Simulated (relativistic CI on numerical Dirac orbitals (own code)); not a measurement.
**Electric-dipole lines of Hs⁴⁰⁺**

These numbers are calculated, not measured: Dirac-Coulomb-Breit CI, orbitals from a KLI potential per configuration, model QED, unscaled Slater integrals (own radial code, finite nucleus).

CI space (outside the closed core [Kr] 4d10 4f14): 5s2 5p6, 5s2 5p5 5d, 5s2 5p5 5f, 5s 5p6 5d, 5s2 5p5 5g, 5s 5p6 5f, 5s2 5p5 6s, 5s 5p6 5g, 5p6 5d2, 5p5 5d3, 5p5 5d2 5f, 5p5 5d2 5g, 5p5 5d2 6s. Double excitations out of closed p, d and f shells are left out; levels of such configurations are missing from the list, as are those of other unlisted configurations, and high levels can miss mixing partners.

```tsv
λ vac (Å)	Lower	Upper	A (s⁻¹)	gf	Branching (%)
26.693	5s2 5p6 1S_0 [1]	5s2 5p5 6s 1P°_1 [23]	4.24e+12	1.36e+00	100.0
33.607	5s2 5p6 1S_0 [1]	5s2 5p5 5d 3D°_1 [11]	6.82e+12	3.46e+00	100.0
33.696	5p6 5d2 1G_4 [59]	5p5 5d3 1G°_4 [200]	7.47e+12	1.14e+01	n/a
38.633	5s2 5p5 5d 1D°_2 [7]	5s 5p6 5d 1D_2 [27]	2.03e+12	2.27e+00	40.2
39.023	5s2 5p5 5g 3H°_6 [30]	5s 5p6 5g 3G_5 [52]	3.02e+12	7.58e+00	52.5
39.030	5s2 5p5 5d 3F°_3 [4]	5s 5p6 5d 3D_2 [25]	3.30e+12	3.77e+00	62.5
39.060	5s2 5p5 5d 3P°_1 [3]	5s 5p6 5d 3D_1 [24]	2.50e+12	1.71e+00	41.8
39.063	5s2 5p5 5f 3G_5 [18]	5s 5p6 5f 3F°_4 [44]	2.97e+12	6.11e+00	48.9
39.084	5s2 5p5 5f 3G_4 [14]	5s 5p6 5f 3F°_3 [43]	3.03e+12	4.86e+00	46.6
39.115	5s2 5p5 5d 3F°_4 [6]	5s 5p6 5d 3D_3 [26]	2.95e+12	4.73e+00	58.5
39.152	5s2 5p5 5g 3H°_5 [31]	5s 5p6 5g 3G_4 [51]	2.42e+12	5.01e+00	42.3
39.168	5s2 5p5 5d 3D°_2 [5]	5s 5p6 5d 3D_2 [25]	1.39e+12	1.59e+00	26.3
39.174	5s2 5p5 5d 3D°_3 [8]	5s 5p6 5d 1D_2 [27]	1.50e+12	1.73e+00	29.6
39.416	5s2 5p5 5d 3D°_2 [5]	5s 5p6 5d 3D_1 [24]	2.09e+12	1.46e+00	34.9
39.947	5s2 5p5 5d 3D°_3 [8]	5s 5p6 5d 3D_3 [26]	1.42e+12	2.37e+00	28.1
51.755	5p5 5d3 3F°_3 [66]	5p5 5d2 5f 3F_4 [177]	2.36e+12	8.53e+00	n/a
53.080	5s2 5p5 5d 3F°_2 [10]	5s2 5p5 5f 3G_3 [34]	1.52e+12	4.49e+00	95.4
53.186	5s2 5p5 5d 3D°_2 [5]	5s2 5p5 5f 3F_3 [15]	1.22e+12	3.62e+00	75.4
53.197	5s 5p6 5d 3D_1 [24]	5s 5p6 5f 3F°_2 [42]	1.73e+12	3.67e+00	25.8
53.342	5s2 5p5 5d 3P°_1 [3]	5s2 5p5 5f 3D_2 [13]	8.40e+11	1.79e+00	63.0
53.447	5s2 5p5 5d 3F°_3 [4]	5s2 5p5 5f 3G_4 [14]	1.50e+12	5.78e+00	95.0
53.549	5s 5p6 5d 3D_2 [25]	5s 5p6 5f 3F°_3 [43]	1.56e+12	4.69e+00	24.0
55.255	5s2 5p5 5d 3D°_1 [11]	5s2 5p5 5f 3F_2 [37]	1.31e+12	2.99e+00	78.5
59.255	5s2 5p5 5d 3P°_2 [16]	5s2 5p5 5f 3D_3 [38]	1.32e+12	4.88e+00	87.5
59.465	5s 5p6 5d 3D_3 [26]	5s 5p6 5f 3F°_4 [44]	1.20e+12	5.75e+00	19.9
59.566	5s2 5p5 5d 1D°_2 [7]	5s2 5p5 5f 1F_3 [19]	9.78e+11	3.64e+00	86.0
59.586	5s2 5p5 5d 3F°_4 [6]	5s2 5p5 5f 3G_5 [18]	1.20e+12	7.04e+00	100.0
59.722	5s2 5p5 5d 3F°_3 [17]	5s2 5p5 5f 3G_4 [39]	1.20e+12	5.76e+00	99.8
59.809	5s2 5p6 1S_0 [1]	5s2 5p5 5d 1P°_1 [9]	2.02e+12	3.25e+00	100.0
59.851	5s2 5p5 5d 3D°_3 [8]	5s2 5p5 5f 3F_4 [20]	1.09e+12	5.29e+00	88.5
60.038	5s 5p6 5d 1D_2 [27]	5s 5p6 5f 1F°_3 [45]	1.27e+12	4.80e+00	20.3
60.430	5p6 5d2 1G_4 [59]	5p5 5d3 1G°_4 [118]	1.87e+12	9.24e+00	n/a
60.519	5p6 5d2 3F_2 [54]	5p5 5d3 3G°_3 [87]	1.95e+12	7.48e+00	n/a
60.897	5p6 5d2 3F_4 [60]	5p5 5d3 3F°_4 [131]	1.76e+12	8.80e+00	n/a
62.523	5s2 5p5 5f 3F_3 [15]	5s2 5p5 5g 1G°_4 [33]	5.75e+11	3.03e+00	58.0
62.627	5s2 5p5 5f 3G_3 [34]	5s2 5p5 5g 3H°_4 [46]	9.54e+11	5.05e+00	96.6
62.822	5s2 5p5 5f 3D_2 [13]	5s2 5p5 5g 3F°_3 [29]	6.42e+11	2.66e+00	73.3
62.881	5s2 5p5 5f 3G_4 [14]	5s2 5p5 5g 3H°_5 [31]	9.47e+11	6.18e+00	96.2
63.762	5s2 5p5 5d 1P°_1 [9]	5s2 5p5 5f 1D_2 [21]	7.90e+11	2.41e+00	73.2
65.071	5s 5p6 5f 3F°_4 [44]	5s 5p6 5g 3G_5 [52]	8.52e+11	5.95e+00	14.8
65.183	5s2 5p5 5f 3G_5 [18]	5s2 5p5 5g 3H°_6 [30]	8.89e+11	7.36e+00	99.9
65.244	5s2 5p5 5f 3D_3 [38]	5s2 5p5 5g 3F°_4 [47]	9.98e+11	5.73e+00	88.6
65.277	5s2 5p5 5f 3G_4 [39]	5s2 5p5 5g 3H°_5 [48]	8.86e+11	6.23e+00	99.7
65.298	5s2 5p5 5f 3F_4 [20]	5s2 5p5 5g 3G°_5 [35]	8.47e+11	5.95e+00	92.4
66.230	5s2 5p5 5f 1D_2 [21]	5s2 5p5 5g 1F°_3 [36]	6.81e+11	3.13e+00	77.7
```

Terms are leading LS components. Brackets give the number of a level in order of energy, since labels repeat. The list gives strong lines, with weight on those to low levels, without lines whose two gauges differ by over a factor of 2.5, among the lowest 200 of 1252 levels, so that lines to higher ones, which can be the strongest, are missing. Levels whose partners in the same complex of configurations lie outside the list can be far off, and so can their lines. Rates are taken at the computed energies, electric ones in the length gauge.

At this charge energies of transitions that change n are usually good to better than 1 %, and those within a shell (Δn = 0) to a few per cent.

LS names give the leading component of a level, which can be under half, so a name can repeat, a term be missing and a line seem to break the LS rules.

Cost: the calculation behind this took 2.3 s of wall time on one thread of Arm Neoverse N1. The host was shared with other jobs.
